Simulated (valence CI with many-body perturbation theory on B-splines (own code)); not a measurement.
E1 transitions of Fr IV

Method: valence CI with perturbative core correlation (CI+MBPT): six valence electrons over a frozen Dirac-Fock core [Xe] 4f14 5d10, a basis of 9 s, 9 p, 8 d, 6 f, 3 g, 1 h functions for each j, with the one-electron correlation potential Σ1, the two-electron term Σ2, the three-electron term Σ3, Breit, model QED; selected CI, second order for the rest, scaled by the run's own slope (own B-spline code, finite nucleus).

No measured levels were compared; by estimate levels hold to about 250 cm⁻¹ or 0.2 % of their energy and the worst to 1 %, as in measured heavy ions of charge 2 to 7. Among the levels kept, up to 820 cm⁻¹ of a level comes from second order outside the variational space, and about a tenth of that is noise between levels of different J, which matters for small intervals.

Lines 51 to 100 of 138 in falling wavelength, among levels below 173799 cm⁻¹, chosen from the strongest by gf and those to the six lowest levels. Wavelengths and rates use the calculated energies, so an error of 300 cm⁻¹ moves a line at 3568 Å by 1.1 % and its rate by three times that or more. Electric multipoles are in the length gauge, E1 and E2 with the static RPA response of the core. Weak lines are less certain than strong ones. Lines between different terms over intervals too small for the method are left out, as are lines whose strength nearly cancels. The highest levels of a list are the least certain.

Levels are named by their leading jj configuration (3d3/2^4 stands for four electrons in 3d with j = 3/2), which in mixed levels can hold well under half, so a name can repeat and another be missing. Letters in brackets count levels of one name in rising energy.

| λ vac (Å) | Upper | Lower | A (s⁻¹) | S (a.u.) |
| --- | --- | --- | --- | --- |
| 3568 | (5f7/2 6s^2 6p1/2^2 6p3/2) J=2 | (6s^2 6p1/2^2 6p3/2 6d5/2) J=3 | 2.36e+06 | 2.65e-01 |
| 3421 | (5f5/2 6s^2 6p1/2^2 6p3/2) J=2 | (6s^2 6p1/2^2 6p3/2 6d5/2) J=2 | 5.47e+06 | 5.40e-01 |
| 3408 | (5f7/2 6s^2 6p1/2^2 6p3/2) J=5 | (6s^2 6p1/2^2 6p3/2 6d5/2) J=4 | 7.48e+07 | 1.61e+01 |
| 3388 | (5f5/2 6s^2 6p1/2^2 6p3/2) J=4 | (6s^2 6p1/2^2 6p3/2 6d3/2) J=3 | 5.64e+07 | 9.75e+00 |
| 3355 | (5f5/2 6s^2 6p1/2^2 6p3/2) J=3 | (6s^2 6p1/2^2 6p3/2 6d3/2) J=2 | 5.27e+07 | 6.87e+00 |
| 3282 | (5f5/2 6s^2 6p1/2^2 6p3/2) J=1 | (6s^2 6p1/2^2 6p3/2 6d5/2) J=2 | 1.79e+06 | 9.36e-02 |
| 3261 | (5f7/2 6s^2 6p1/2^2 6p3/2) J=3 | (6s^2 6p1/2^2 6p3/2 6d5/2) J=4 | 3.47e+05 | 4.16e-02 |
| 3210 | (5f7/2 6s^2 6p1/2^2 6p3/2) J=3 | (6s^2 6p1/2^2 6p3/2 6d5/2) J=2 | 5.69e+07 | 6.50e+00 |
| 3164 | (6s^2 6p1/2^2 6p3/2 7p1/2) J=1 | (6s^2 6p1/2^2 6p3/2 7s) J=1 | 4.73e+07 | 2.22e+00 |
| 3137 | (5f5/2 6s^2 6p1/2^2 6p3/2) J=2 | (6s^2 6p1/2^2 6p3/2 6d3/2) J=3 | 2.42e+06 | 1.84e-01 |
| 3130 | (6s^2 6p1/2^2 6p3/2 7p1/2) J=1 | (6s^2 6p1/2^2 6p3/2 7s) J=2 | 1.70e+08 | 7.72e+00 |
| 3117 | (6s^2 6p1/2^2 6p3/2 7p1/2) J=2 | (6s^2 6p1/2^2 6p3/2 7s) J=1 | 5.90e+07 | 4.41e+00 |
| 3113 | (5f5/2 6s^2 6p1/2^2 6p3/2) J=2 | (6s^2 6p1/2^2 6p3/2 6d3/2) J=1 | 4.67e+07 | 3.48e+00 |
| 3109 | (5f5/2 6s^2 6p1/2^2 6p3/2) J=1 | (6s^2 6p1/2^2 6p3/2 6d3/2) J=0 | 4.06e+07 | 1.81e+00 |
| 3084 | (6s^2 6p1/2^2 6p3/2 7p1/2) J=2 | (6s^2 6p1/2^2 6p3/2 7s) J=2 | 1.30e+08 | 9.39e+00 |
| 2997 | (5f5/2 6s^2 6p1/2^2 6p3/2) J=1 | (6s^2 6p1/2^2 6p3/2 6d3/2) J=1 | 4.35e+07 | 1.74e+00 |
| 2958 | (5f7/2 6s^2 6p1/2^2 6p3/2) J=3 | (6s^2 6p1/2^2 6p3/2 6d3/2) J=3 | 9.75e+06 | 8.72e-01 |
| 2929 | (5f5/2 6s^2 6p1/2^2 6p3/2) J=2 | (6s^2 6p1/2^2 6p3/2 6d3/2) J=2 | 3.07e+07 | 1.90e+00 |
| 2887 | (5f7/2 6s^2 6p1/2^2 6p3/2) J=2 | (6s^2 6p1/2^2 6p3/2 7s) J=1 | 2.70e+07 | 1.60e+00 |
| 2858 | (5f7/2 6s^2 6p1/2^2 6p3/2) J=2 | (6s^2 6p1/2^2 6p3/2 7s) J=2 | 2.06e+07 | 1.19e+00 |
| 2849 | (6s^2 6p1/2^2 6p3/2 6d3/2) J=1 | (6s^2 6p3/2^4) J=0 | 8.88e+03 | 3.04e-04 |
| 2827 | (5f5/2 6s^2 6p1/2^2 6p3/2) J=1 | (6s^2 6p1/2^2 6p3/2 6d3/2) J=2 | 3.27e+06 | 1.09e-01 |
| 2773 | (5f7/2 6s^2 6p1/2^2 6p3/2) J=3 | (6s^2 6p1/2^2 6p3/2 6d3/2) J=2 | 2.93e+05 | 2.16e-02 |
| 2637 | (6s^2 6p1/2^2 6p3/2 7p1/2) J=1 | (6s^2 6p1/2^2 6p3/2 6d5/2) J=2 | 1.41e+07 | 3.84e-01 |
| 2612 | (5f7/2 6s^2 6p1/2^2 6p3/2) J=4 | (6s^2 6p1/2^2 6p3/2 6d5/2) J=4 | 1.39e+06 | 1.10e-01 |
| 2604 | (6s^2 6p1/2^2 6p3/2 7p1/2) J=2 | (6s^2 6p1/2^2 6p3/2 6d5/2) J=2 | 1.60e+07 | 6.98e-01 |
| 2524 | (6s^2 6p1/2^2 6p3/2 7p1/2) J=1 | (6s^2 6p1/2^2 6p3/2 6d3/2) J=0 | 5.70e+07 | 1.36e+00 |
| 2450 | (6s^2 6p1/2^2 6p3/2 7p1/2) J=1 | (6s^2 6p1/2^2 6p3/2 6d3/2) J=1 | 1.78e+08 | 3.88e+00 |
| 2441 | (5f7/2 6s^2 6p1/2^2 6p3/2) J=2 | (6s^2 6p1/2^2 6p3/2 6d5/2) J=2 | 8.03e+06 | 2.88e-01 |
| 2436 | (6s^2 6p1/2^2 6p3/2 7p1/2) J=2 | (6s^2 6p1/2^2 6p3/2 6d3/2) J=3 | 2.43e+08 | 8.66e+00 |
| 2422 | (6s^2 6p1/2^2 6p3/2 7p1/2) J=2 | (6s^2 6p1/2^2 6p3/2 6d3/2) J=1 | 1.07e+07 | 3.76e-01 |
| 2414 | (5f7/2 6s^2 6p1/2^2 6p3/2) J=4 | (6s^2 6p1/2^2 6p3/2 6d3/2) J=3 | 8.09e+06 | 5.05e-01 |
| 2334 | (6s^2 6p1/2^2 6p3/2 7p1/2) J=1 | (6s^2 6p1/2^2 6p3/2 6d3/2) J=2 | 2.11e+08 | 3.98e+00 |
| 2309 | (6s^2 6p1/2^2 6p3/2 7p1/2) J=2 | (6s^2 6p1/2^2 6p3/2 6d3/2) J=2 | 1.24e+08 | 3.78e+00 |
| 2293 | (5f7/2 6s^2 6p1/2^2 6p3/2) J=2 | (6s^2 6p1/2^2 6p3/2 6d3/2) J=3 | 1.34e+07 | 3.98e-01 |
| 2280 | (5f7/2 6s^2 6p1/2^2 6p3/2) J=2 | (6s^2 6p1/2^2 6p3/2 6d3/2) J=1 | 2.57e+05 | 7.53e-03 |
| 2257 | (6s^2 6p1/2^2 6p3/2 7s) J=1 | (6s^2 6p3/2^4) J=0 | 4.49e+03 | 7.64e-05 |
| 2180 | (5f7/2 6s^2 6p1/2^2 6p3/2) J=2 | (6s^2 6p1/2^2 6p3/2 6d3/2) J=2 | 2.94e+07 | 7.51e-01 |
| 1805 | (6s^2 6p1/2^2 6p3/2 6d5/2) J=1 | (6s^2 6p3/2^4) J=0 | 2.61e+05 | 2.27e-03 |
| 1554 | (6s^2 6p1/2 6p3/2^2 6d3/2) J=1 [a] | (6s^2 6p3/2^4) J=0 | 1.50e+05 | 8.34e-04 |
| 1267 | (6s^2 6p1/2 6p3/2^2 6d5/2) J=1 | (6s^2 6p3/2^4) J=0 | 2.08e+06 | 6.27e-03 |
| 1244 | (6s^2 6p1/2^2 6p3/2 6d3/2) J=2 | (6s^2 6p1/2 6p3/2^3) J=2 | 9.38e+05 | 4.46e-03 |
| 1210 | (6s^2 6p1/2^2 6p3/2 6d3/2) J=3 | (6s^2 6p1/2 6p3/2^3) J=2 | 3.78e+05 | 2.31e-03 |
| 1173 | (6s^2 6p1/2^2 6p3/2 6d5/2) J=2 | (6s^2 6p1/2 6p3/2^3) J=2 | 2.40e+06 | 9.53e-03 |
| 1151 | (6s^2 6p1/2^2 6p3/2 6d3/2) J=2 | (6s^2 6p1/2 6p3/2^3) J=1 | 4.39e+05 | 1.65e-03 |
| 1125 | (6s^2 6p1/2^2 6p3/2 6d3/2) J=1 | (6s^2 6p1/2 6p3/2^3) J=1 | 3.37e+06 | 7.12e-03 |
| 1110 | (6s^2 6p1/2^2 6p3/2 6d3/2) J=0 | (6s^2 6p1/2 6p3/2^3) J=1 | 6.52e+06 | 4.40e-03 |
| 1096 | (6s^2 6p1/2^2 6p3/2 7s) J=2 | (6s^2 6p1/2 6p3/2^3) J=2 | 1.19e+05 | 3.86e-04 |
| 1092 | (6s^2 6p1/2^2 6p3/2 7s) J=1 | (6s^2 6p1/2 6p3/2^3) J=2 | 5.20e+05 | 1.00e-03 |
| 1090 | (6s^2 6p1/2^2 6p3/2 6d5/2) J=2 | (6s^2 6p1/2 6p3/2^3) J=1 | 6.93e+06 | 2.21e-02 |

Run time: the run behind this took 31 min of wall time on one thread of Intel Xeon at 2.3 GHz. The host was shared, so the time is rough.
